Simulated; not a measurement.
`CS[SiH2][GeH3]`. Total charge 0; spin multiplicity 1.

| atom | x (Å) | y (Å) | z (Å) |
| --- | --- | --- | --- |
| C1 | -1.4932 | 0.8531 | -1.2438 |
| S2 | -1.1841 | -0.9359 | -1.2477 |
| Si3 | 0.8004 | -0.9646 | -0.4742 |
| Ge4 | 0.9041 | -0.1523 | 1.7634 |
| H5 | -1.4583 | 1.2602 | -0.2336 |
| H6 | -2.4950 | 0.9974 | -1.6470 |
| H7 | -0.7778 | 1.3748 | -1.8796 |
| H8 | 1.7070 | -0.1541 | -1.3365 |
| H9 | 1.2220 | -2.3884 | -0.5206 |
| H10 | 0.1046 | -1.0701 | 2.7018 |
| H11 | 0.3105 | 1.2650 | 1.8586 |
| H12 | 2.3598 | -0.0849 | 2.2593 |

Problem. List the harmonic frequencies (cm⁻¹, unscaled) at PBE0-D4/def2-TZVP. (Best estimate.)

Solution. The program gave: 55, 83, 100, 126, 186, 339, 350, 458, 514, 546, 700, 730, 755, 816, 881, 884, 913, 971, 988, 1350, 1467, 1474, 2136, 2142, 2155, 2191, 2230, 3063, 3153, 3161.

Problem. Is this a minimum?

Solution. Yes, all 30 modes are real.

Problem. Give the ideal-gas thermochemistry at 298.15 K and 1 bar (rigid rotor, harmonic oscillator; point group C1, symmetry number 1).

Solution. Zero-point energy 208.9 kJ/mol; H(298) − E = 233.6 kJ/mol; entropy 387.6 J/(mol·K), of which translation 171.6, rotation 118.8, vibration 97.2; G(298) − E = 118.0 kJ/mol. Modes under 100 cm⁻¹ are hindered rotations or soft bends, so the harmonic entropy is rough.

Problem. And at 400, 500, 600, 800 and 1000 K?

Solution. 
```csv
T (K),H − E (kJ/mol),S (J/mol/K),G − E (kJ/mol)
400,247.7,428.0,76.5
500,263.6,463.4,31.9
600,281.1,495.4,-16.1
800,320.2,551.5,-120.9
1000,363.4,599.6,-236.2
```

Problem. Rotational constants (cm⁻¹)?

Solution. 0.1667, 0.03825, 0.03405.

Wall-clock times of runs on this molecule (12 atoms): PBE0-D4/def2-TZVP relaxation, 19 s; PBE0-D4/def2-TZVP vibrational analysis, 1.7 min. They ran on 4 threads of Intel Xeon 6975P-C. The hosts were shared, so the times are rough. The program was a development build.
